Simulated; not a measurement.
Values are calculated unless marked as measured or tabulated.
All-electron atom: the arsenic ion As4+ in [Ar] 3d9 4s1 4f1 (not the ground configuration). Level of theory: non-relativistic Kohn-Sham, LDA (Slater exchange, Perdew-Wang correlation), spin-unpolarised, spherical densities, point nucleus (a radial shooting solver on a logarithmic mesh with Libxc functionals).

Local quantities along the radius. ELF = 1/(1 + alpha^2) is the electron localisation function; alpha = (tau - tau_W)/tau_unif compares the Pauli kinetic energy density with that of the uniform gas.

```
   r/bohr * ELF (the largest magnitude, 1, reaches the edge; | marks zero)
 0.001523 |                                                      *
 0.001759 |                                                      *
 0.002015 |                                                      *
 0.002327 |                                                      *
 0.002666 |                                                      *
 0.003079 |                                                      *
 0.003528 |                                                      *
 0.004074 |                                                      *
 0.004705 |                                                      *
  0.00539 |                                                      *
 0.006225 |                                                      *
 0.007132 |                                                      *
 0.008237 |                                                      *
 0.009437 |                                                      *
   0.0109 |                                                      *
  0.01259 |                                                      *
  0.01442 |                                                      *
  0.01665 |                                                      *
  0.01908 |                                                      *
  0.02204 |                                                     *
  0.02525 |                                                     *
  0.02916 |                                                    *
  0.03367 |                                                  *
  0.03858 |                                              *
  0.04455 |                                       *
  0.05104 |                             *
  0.05895 |                    *
  0.06753 |                *
  0.07799 |                *
  0.09007 |                    *
   0.1032 |                            *
   0.1192 |                                    *
   0.1365 |                                         *
   0.1577 |                                           *
   0.1807 |                                         *
   0.2086 |                                  *
    0.241 |                      *
   0.2761 |              *
   0.3188 |             *
   0.3653 |                   *
   0.4218 |                               *
   0.4833 |                                      *
   0.5582 |                                         *
   0.6446 |                                         *
   0.7385 |                                      *
   0.8529 |                               *
   0.9771 |                     *
    1.128 |           *
    1.293 |      *
    1.493 |    *
    1.724 |   *
    1.976 |  *
    2.282 |*
    2.614 |*
    3.019 |*
    3.459 *
    3.994 *
    4.613 *
    5.285 *
    6.104 *
    6.993 *
    8.076 *
    9.252 *
```

On this mesh the ELF has minima near r = 0.078, 0.32 bohr, which separate the shells, and maxima near 0.16 (0.79), 0.56 (0.77).

Timing: the calculation behind this took 0.07 s (wall time) on one thread (processor not recorded).
